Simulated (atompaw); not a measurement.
Building the PAW (atompaw) potential for Re (PBE, non-relativistic).

rhenium (Re), PAW, made with atompaw 4.2.0.5 (PBE, non-relativistic). Core [Kr] 4d10 4f14 5s2, reference 5p6 5d5 6s2 6p0. Waves: 6s (bound): rc 2.25 bohr; 6s channel at 2.75 Ry: rc 2.25 bohr; 5p (bound): rc 2.30 bohr; 6p (bound, empty): rc 2.60 bohr; 5d (bound): rc 2.60 bohr; 5d channel at 0.25 Ry: rc 2.60 bohr. Local part: ultrasoft scheme with l = 3 at 0 Ry, radius 2.00 bohr. Core correction: smooth core density matched at 1.45 bohr. Augmentation charge: besselshape compensation charge, radius 1.90 bohr; PAW radius 2.60 bohr; waves and projectors: custom rrkj vanderbiltortho.

All-electron outer shells of the reference configuration (PBE, non-relativistic, ld1.x):

```tsv
shell	level (eV)	outermost node (bohr)	outermost maximum (bohr)
5s	-69.68	0.57	1.03
4f	-52.06	–	0.41
5p	-44.20	0.58	1.10
5d	-6.84	0.62	1.39
6s	-4.88	1.37	2.84
6p	-1.47	1.54	3.74
```

Problem. Is a potential produced?

Solution. No. atompaw 4.2.0.5 stopped with "atompaw: The overlap operator has at least one negative eigenvalue!": the overlap operator built from these waves and projectors is not positive definite.

Time and hardware: the atompaw run behind this lasted 0.62 s of wall time on one thread (processor not recorded).
